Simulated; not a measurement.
All-electron atom: Os III in [Kr] 4d10 4f14 5s2 5p5 5d6 6p1 (not the ground configuration).

Method: Dirac Kohn-Sham, LDA (Slater exchange, Perdew-Wang correlation), spin-unpolarised, spherical densities, finite nucleus; open shells are shared between the two j in proportion to 2j + 1; Fermi nuclear charge, rms radius 5.4126 fm; computed with a radial shooting solver on a logarithmic mesh with Libxc functionals.

Energy parts (eV):
| part | energy |
|---|---|
| total | -469822.21 |
| kinetic | 532871.78 |
| electron-nucleus | -1175384.86 |
| Hartree | 181669.44 |
| exchange-correlation | -8978.57 |

Orbitals (lengths in bohr, moments of r in powers of bohr):
1s1/2: occ. 2; eigenvalue (eV) -73700.78; <r> 0.01775; <r^2> 0.0004342; small-component weight 8.25e-02
2s1/2: occ. 2; eigenvalue (eV) -12849.60; <r> 0.07431; <r^2> 0.006593; small-component weight 1.88e-02
2p1/2: occ. 2; eigenvalue (eV) -12310.83; <r> 0.06132; <r^2> 0.004687; small-component weight 1.89e-02
2p3/2: occ. 4; eigenvalue (eV) -10781.29; <r> 0.06951; <r^2> 0.005882; small-component weight 1.69e-02
3s1/2: occ. 2; eigenvalue (eV) -3008.951; <r> 0.1936; <r^2> 0.04298; small-component weight 6.21e-03
3p1/2: occ. 2; eigenvalue (eV) -2766.586; <r> 0.1836; <r^2> 0.03930; small-component weight 6.17e-03
3p3/2: occ. 4; eigenvalue (eV) -2433.126; <r> 0.1987; <r^2> 0.04582; small-component weight 5.61e-03
3d3/2: occ. 4; eigenvalue (eV) -2024.358; <r> 0.1735; <r^2> 0.03535; small-component weight 5.50e-03
3d5/2: occ. 6; eigenvalue (eV) -1952.056; <r> 0.1781; <r^2> 0.03713; small-component weight 5.34e-03
4s1/2: occ. 2; eigenvalue (eV) -654.1246; <r> 0.4320; <r^2> 0.2110; small-component weight 2.08e-03
4p1/2: occ. 2; eigenvalue (eV) -552.3038; <r> 0.4358; <r^2> 0.2164; small-component weight 1.99e-03
4p3/2: occ. 4; eigenvalue (eV) -473.7331; <r> 0.4696; <r^2> 0.2510; small-component weight 1.77e-03
4d3/2: occ. 4; eigenvalue (eV) -305.9914; <r> 0.4826; <r^2> 0.2698; small-component weight 1.57e-03
4d5/2: occ. 6; eigenvalue (eV) -291.4312; <r> 0.4939; <r^2> 0.2825; small-component weight 1.51e-03
4f5/2: occ. 6; eigenvalue (eV) -78.7801; <r> 0.5505; <r^2> 0.3728; small-component weight 1.13e-03
4f7/2: occ. 8; eigenvalue (eV) -75.9605; <r> 0.5585; <r^2> 0.3840; small-component weight 1.10e-03
5s1/2: occ. 2; eigenvalue (eV) -115.7396; <r> 0.9999; <r^2> 1.122; small-component weight 4.98e-04
5p1/2: occ. 1.66667; eigenvalue (eV) -83.8711; <r> 1.087; <r^2> 1.334; small-component weight 4.21e-04
5p3/2: occ. 3.33333; eigenvalue (eV) -71.1378; <r> 1.182; <r^2> 1.580; small-component weight 3.61e-04
5d3/2: occ. 2.4; eigenvalue (eV) -28.7052; <r> 1.583; <r^2> 2.912; small-component weight 2.02e-04
5d5/2: occ. 3.6; eigenvalue (eV) -27.3968; <r> 1.631; <r^2> 3.093; small-component weight 1.90e-04
6p1/2: occ. 0.333333; eigenvalue (eV) -16.9868; <r> 2.964; <r^2> 9.862; small-component weight 6.21e-05
6p3/2: occ. 0.666667; eigenvalue (eV) -15.4574; <r> 3.195; <r^2> 11.44; small-component weight 5.45e-05

The highest occupied level is 6p3/2 at -15.457 eV. The electron density at the nucleus is 1.668e+06 e/bohr^3.

Time and hardware: the run behind this took 0.23 s of wall time on one thread (processor not recorded).
